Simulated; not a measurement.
Program: an electronic-structure code. Geometries: PBE0-D4/def2-TZVP. ΔE: electronic, gas phase. CCSD(T)/CBS is the MP2 limit (def2-TZVPP, def2-QZVPP) plus CCSD(T) − MP2 in def2-TZVPP, frozen cores. Functionals use def2-TZVPP. B3LYP here is the variant with VWN-RPA as its local correlation; programs differ in this. def2 core potentials past Kr. For Sn outer-core shells are correlated without core-valence functions, which leaves a few kJ/mol of doubt a bond. One conformer a species, not always the lowest. Close contacts that the SMILES don't draw, and that count in the energies: O···B 1.67 Å in `BC(O)CC`.

Consider the redistribution: `[BH2][SnH2][C]#C` + `BC(O)CC` → `BCC(B)O` + `C#[C][SnH2][CH3]`.

`[BH2][SnH2][C]#C`:

Cartesian coordinates in Å:
```
B 1.352 1.547 -0.214
Sn 0.372 -0.402 -0.731
C -1.179 -0.843 0.598
C -2.069 -1.068 1.382
H 2.262 1.946 -0.875
H 0.980 2.195 0.715
H 1.459 -1.717 -0.654
H -0.321 -0.385 -2.292
H -2.856 -1.272 2.071
```

`BC(O)CC`:

```xyz
14

B     0.019   -0.862    1.836
C     0.417   -0.458    0.392
O     0.274    0.713    1.349
C    -0.538   -0.303   -0.748
C    -0.174    0.805   -1.724
H     0.875   -1.203    2.604
H    -1.136   -1.012    2.106
H     1.459   -0.526    0.078
H     1.149    0.987    1.643
H    -0.565   -1.270   -1.263
H    -1.543   -0.148   -0.345
H    -0.898    0.871   -2.539
H     0.811    0.633   -2.168
H    -0.151    1.774   -1.221
```

`BCC(B)O`:

```xyz
13

B    -0.959   -0.199    1.647
C    -0.732   -0.109    0.115
C     0.743   -0.183   -0.374
B     0.565    0.193   -1.865
O     1.565    0.725    0.328
H    -0.057   -0.147    2.438
H    -2.072   -0.303    2.074
H    -1.166    0.876   -0.145
H    -1.378   -0.831   -0.402
H     1.086   -1.218   -0.229
H     0.758    1.315   -2.230
H     0.115   -0.620   -2.619
H     1.530    0.500    1.263
```

`C#[C][SnH2][CH3]`:

```xyz
10

C     2.036   -0.088   -1.940
C     0.977   -0.174   -1.366
Sn   -0.837   -0.308   -0.341
C    -0.508    0.375    1.652
H     2.969   -0.013   -2.450
H    -1.967    0.667   -1.167
H    -1.327   -1.942   -0.377
H     0.247   -0.248    2.131
H    -1.433    0.323    2.226
H    -0.157    1.407    1.630
```

```tsv
level	ΔE (kJ/mol)	difference from CCSD(T)/CBS
PBE-D4	-19.3	9.4
r2SCAN-D4	-25.0	3.7
PBE0-D4	-22.8	5.9
B3LYP-D4	-31.1	-2.4
ωB97X-V	-25.8	2.9
ωB97M-V	-27.5	1.2
r2SCAN	-24.9	3.8
PBE0	-22.4	6.3
HF/def2-TZVPP	-46.2	-17.5
MP2/def2-TZVPP	-26.2	2.5
SCS-MP2/def2-TZVPP	-26.6	2.1
CCSD(T)/def2-TZVPP	-24.2	4.5
SCS-MP2/def2-QZVPP	-29.6	-0.9
HF/CBS(def2)	-47.5	-18.8
MP2/CBS(def2)	-30.7	-2.0
CCSD/CBS(def2)	-31.4	-2.7
CCSD(T)/CBS	-28.7	0
```

Largest T1 diagnostic among the species: 0.014.

From PBE to PBE0 (25 % exact exchange), in def2-TZVPP and without D4, ΔE moves by −3.7 kJ/mol. In def2-TZVPP, CCSD(T) changes the Hartree–Fock value by +22.0 kJ/mol (the triples alone add +2.7 kJ/mol) and MP2 changes it by +20.0 kJ/mol.

CCSD(T)/CBS has its own doubt, a few kJ/mol and more with outer-core shells, so smaller differences from it don't rank the levels.

Wall-clock times of runs on species here (9 to 14 atoms): PBE-D4/def2-TZVPP single point (4 runs), 0.8 to 3 s each; r2SCAN-D4/def2-TZVPP single point (4 runs), 1.2 to 6 s each; B97M-V/def2-TZVPP single point (2 runs), 2.1 to 11 s each; wB97M-V/def2-TZVPP single point (4 runs), 3 to 14 s each; PBE0-D4/def2-TZVP relaxation (4 runs), 6 to 81 s each; CCSD(T)/def2-TZVPP single point (4 runs), 30 s to 4.6 min each. They ran on 2 to 4 threads of various AMD EPYC and Arm Neoverse processors. The hosts were shared, and the program was a development build.
